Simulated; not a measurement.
```yaml
crystal:
  periodic: [false, false, false]
  atoms:
    - {symbol: C, position_ang: [2.825255, 0.244546, 0.465689]}
    - {symbol: C, position_ang: [1.984050, -0.205952, -0.814748]}
    - {symbol: N, position_ang: [0.516768, -0.499929, -0.471145]}
    - {symbol: C, position_ang: [0.048196, -1.545161, 0.426903]}
    - {symbol: C, position_ang: [-1.355961, -1.340421, 0.615937]}
    - {symbol: N, position_ang: [-1.734854, -0.177285, -0.169959]}
    - {symbol: C, position_ang: [-3.045645, 0.591316, -0.071820]}
    - {symbol: C, position_ang: [-0.558558, 0.386101, -0.731386]}
    - {symbol: H, position_ang: [3.903464, 0.510272, 0.146196]}
    - {symbol: H, position_ang: [2.883547, -0.603648, 1.249465]}
    - {symbol: H, position_ang: [2.325719, 1.169785, 0.948696]}
    - {symbol: H, position_ang: [1.970535, 0.634396, -1.607047]}
    - {symbol: H, position_ang: [2.427409, -1.151373, -1.316352]}
    - {symbol: H, position_ang: [0.747325, -2.348569, 0.836180]}
    - {symbol: H, position_ang: [-2.121013, -1.925896, 1.227476]}
    - {symbol: H, position_ang: [-3.813916, -0.049406, 0.498672]}
    - {symbol: H, position_ang: [-3.453896, 0.825555, -1.126052]}
    - {symbol: H, position_ang: [-2.824590, 1.580547, 0.495118]}
    - {symbol: H, position_ang: [-0.541140, 1.217039, -1.510088]}
    - {symbol: Br, position_ang: [-0.182718, 2.688071, 0.908297]}
basis:
  gaussian: {orbitals: cc-pVDZ, point_charges: [{charge: -1.00, position_ang: [6.580, -0.150, 0.104]}]}
hamiltonian: {xc: {name: r2SCAN50}, pseudopotentials: {relativity: scalar}}
output: {forces: true}
```

```sh
$ dft run in.yaml --threads 4 --pin off --events-out ev --progress --plain --max-ram 6963MiB
```

It prints (some lines left out):

```
Functional definition: r2SCAN50
1852 factors; integrals over basis functions are off by at most 1.1e-3 eV
mean field evaluation 1: about -80088.6215 eV, gradient 3.6e1 eV
mean field evaluation 2: about -80090.7228 eV, gradient 2.4e1 eV
mean field evaluation 4: about -80092.1960 eV, gradient 2.6e0 eV
mean field evaluation 8: about -80092.9407 eV, gradient 3.6e-1 eV
mean field evaluation 16: about -80092.9413 eV, gradient 3.3e-4 eV
mean field -80092.94129059 eV, -2943.3613034836 hartree, gradient 3.4e-5 eV, S^2 0.000000; 0 other end points of the search recorded, 0 dependent functions left out
reference -80092.94129801 eV, -2943.3613037563 hartree; 48, 48 occupied and 146, 146 virtual orbitals, 1852 factors
Total energy: -80092.94129801 eV, -2943.3613037563 hartree
Relativity: scalar
Atom 0 at     2.825255     0.244546     0.465689 Å, force    -0.203341     0.138170    -0.072809 eV/Å
Atom 1 at     1.984050    -0.205952    -0.814748 Å, force     0.302108     0.159183     0.124588 eV/Å
Atom 2 at     0.516768    -0.499929    -0.471145 Å, force    -2.474769     0.706667     0.750033 eV/Å
Atom 3 at     0.048196    -1.545161     0.426903 Å, force    -2.050024     1.752573    -0.818391 eV/Å
Atom 4 at    -1.355961    -1.340421     0.615937 Å, force     2.116349     0.960331    -1.193784 eV/Å
Atom 5 at    -1.734854    -0.177285    -0.169959 Å, force     2.112039     0.138235     0.093642 eV/Å
Atom 6 at    -3.045645     0.591316    -0.071820 Å, force     0.460046     0.058318     0.136458 eV/Å
Atom 7 at    -0.558558     0.386101    -0.731386 Å, force     0.046217    -2.871225     1.266633 eV/Å
Atom 8 at     3.903464     0.510272     0.146196 Å, force    -1.607800    -0.681952     0.478392 eV/Å
Atom 9 at     2.883547    -0.603648     1.249465 Å, force    -0.101150     1.381792    -1.437171 eV/Å
Atom 10 at     2.325719     1.169785     0.948696 Å, force     0.720815    -1.632092    -0.910142 eV/Å
Atom 11 at     1.970535     0.634396    -1.607047 Å, force    -0.121867    -1.436137     1.434347 eV/Å
Atom 12 at     2.427409    -1.151373    -1.316352 Å, force    -0.881991     1.608296     0.969541 eV/Å
Atom 13 at     0.747325    -2.348569     0.836180 Å, force    -1.268077     1.564038    -0.788007 eV/Å
Atom 14 at    -2.121013    -1.925896     1.227476 Å, force     1.433367     1.139902    -1.165243 eV/Å
Atom 15 at    -3.813916    -0.049406     0.498672 Å, force     1.442132     0.986299    -0.985849 eV/Å
Atom 16 at    -3.453896     0.825555    -1.126052 Å, force     0.823229    -0.516822     1.772431 eV/Å
Atom 17 at    -2.824590     1.580547     0.495118 Å, force    -0.217737    -1.738638    -0.959916 eV/Å
Atom 18 at    -0.541140     1.217039    -1.510088 Å, force     0.014490    -1.480742     1.603080 eV/Å
Atom 19 at    -0.182718     2.688071     0.908297 Å, force    -0.277758    -0.238532    -0.247600 eV/Å
Dipole moment:     0.285561    -1.790471    -0.798483 e Å
```

It took 11 s on 4 threads of Arm Neoverse V2 on a shared host.
